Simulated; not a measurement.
Results of a calculation; reference values are marked as such.
All-electron atom: Rn35+ in [Kr] 4d10 4f5.

Code: a radial shooting solver on a logarithmic mesh with Libxc functionals. Model: Dirac Kohn-Sham, LB94 model potential, spin-unpolarised, spherical densities, finite nucleus; open shells fill j = l - 1/2 first; Fermi nuclear charge, rms radius 5.6915 fm.

Energy parts (eV):
kinetic: 744214.36
electron-nucleus: -1524521.23
Hartree: 165954.49
(The LB94 potential has no energy functional, so no total or exchange-correlation energy is given.)

Orbitals (lengths in bohr, moments of r in powers of bohr):
orbital	occ.	eigenvalue (eV)	<r^2>	small-component weight
1s1/2	2	-100000.9	0.0003146	1.09e-01
2s1/2	2	-19303.81	0.004682	2.54e-02
2p1/2	2	-18647.31	0.003262	2.56e-02
2p3/2	4	-15876.01	0.004435	2.22e-02
3s1/2	2	-5737.151	0.03007	8.67e-03
3p1/2	2	-5435.483	0.02715	8.64e-03
3p3/2	4	-4804.432	0.03319	7.66e-03
3d3/2	4	-4309.217	0.02512	7.54e-03
3d5/2	6	-4176.813	0.02674	7.28e-03
4s1/2	2	-2272.775	0.1326	3.33e-03
4p1/2	2	-2139.106	0.1315	3.26e-03
4p3/2	4	-1961.903	0.1548	2.90e-03
4d3/2	4	-1744.530	0.1503	2.75e-03
4d5/2	6	-1709.179	0.1571	2.66e-03
4f5/2	5	-1436.888	0.1369	2.40e-03
4f7/2	0	-1426.955	0.1396	2.37e-03

The highest occupied level is 4f5/2 at -1436.9 eV. The density falls to 0.001 e/bohr^3 at r = 1.07 bohr. The electron density at the nucleus is 3.758e+06 e/bohr^3.

Cost: the run behind this took 0.19 s of wall time on one thread (processor not recorded).
